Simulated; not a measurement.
Question: Rg I, configuration [Rn] 5f14 6d10 7s1 (a chosen configuration; the ground configuration is not known). Calculated with a radial shooting solver on a logarithmic mesh with Libxc functionals: scalar-relativistic Kohn-Sham, PBEsol, spin-polarised, spherical densities, point nucleus; open shells are filled with parallel spins first (spin-orbit coupling, left out, can overturn this in heavy ions); hard spherical wall at 3 bohr. Some entries of the table are withheld. Estimate them.

| orbital | occ. | eigenvalue (eV) | r(max) (bohr) | <1/r> (bohr^-1) |
|---|---|---|---|---|
| 1s up | 1 | -188869.9 | 0.005328 | 187.5 |
| 1s down | 1 | -188869.8 | 0.005328 | 187.5 |
| 2s up | 1 | -38268.50 | 0.03466 | 44.07 |
| 2s down | 1 | -38268.48 | 0.03466 | 44.07 |
| 2p up | 3 | -28700.48 | 0.03225 | 30.98 |
| 2p down | 3 | -28700.46 | 0.03225 | 30.98 |
| 3s up | 1 | -10201.49 | 0.1004 | 15.64 |
| 3s down | 1 | -10201.47 | 0.1004 | 15.64 |
| 3p up | 3 | -7651.741 | 0.1093 | 12.12 |
| 3p down | 3 | -7651.722 | 0.1093 | 12.12 |
| 3d up | 5 | -6120.680 | 0.09051 | 10.92 |
| 3d down | 5 | -6120.663 | 0.09051 | 10.92 |
| 4s up | 1 | -2877.193 | 0.2229 | 6.813 |
| 4s down | 1 | -2877.167 | 0.2229 | 6.813 |
| 4p up | 3 | -2054.453 | 0.2500 | 5.500 |
| 4p down | 3 | -2054.424 | 0.2500 | 5.500 |
| 4d up | 5 | -1471.942 | 0.2527 | 4.922 |
| 4d down | 5 | -1471.910 | 0.2527 | 4.922 |
| 4f up | 7 | -926.7115 | 0.2131 | 4.564 |
| 4f down | 7 | -926.6818 | 0.2131 | 4.564 |
| 5s up | 1 | -719.8039 | 0.4449 | 3.215 |
| 5s down | 1 | -719.7630 | 0.4449 | 3.215 |
| 5p up | 3 | -447.5216 | 0.5110 | 2.612 |
| 5p down | 3 | -447.4735 | 0.5110 | 2.612 |
| 5d up | 5 | -236.7086 | 0.5628 | 2.225 |
| 5d down | 5 | -236.6439 | 0.5628 | 2.226 |
| 6s up | 1 | -109.2940 | 0.8885 | 1.437 |
| 6s down | 1 | -109.1988 | 0.8886 | 1.437 |
| 5f up | 7 | -44.0730 | 0.6269 | 1.770 |
| 5f down | 7 | -43.9901 | 0.6268 | 1.770 |
| 6p up | 3 | -39.4457 | 1.094 | 1.077 |
| 6p down | 3 | -39.2431 | 1.093 | 1.079 |
| 6d up | 5 | 10.4783 | 1.458 | 0.7871 |
| 6d down | 5 | 11.0212 | 1.449 | 0.7915 |
| 7s up | 1 | 13.5380 | 1.915 | 0.6951 |
| 7s down | 0 | 14.4150 | 1.911 | 0.6966 |
| 7p up | 0 | 39.6040 | 2.146 | 0.7066 |
| 7p down | 0 | 40.4763 | 2.144 | 0.7050 |
| 6f up | 0 | 50.5989 | (1) | 0.6465 |
| 6f down | 0 | 51.4643 | (2) | 0.6484 |
| 7d up | 0 | 76.4459 | 2.318 | 0.7814 |
| 7d down | 0 | 77.0840 | 2.317 | 0.7784 |

Answer: 
(1) 6f up r(max) (bohr): 1.980
(2) 6f down r(max) (bohr): 1.976

The calculation behind this needed 0.38 s (wall time) on one thread (processor not recorded).
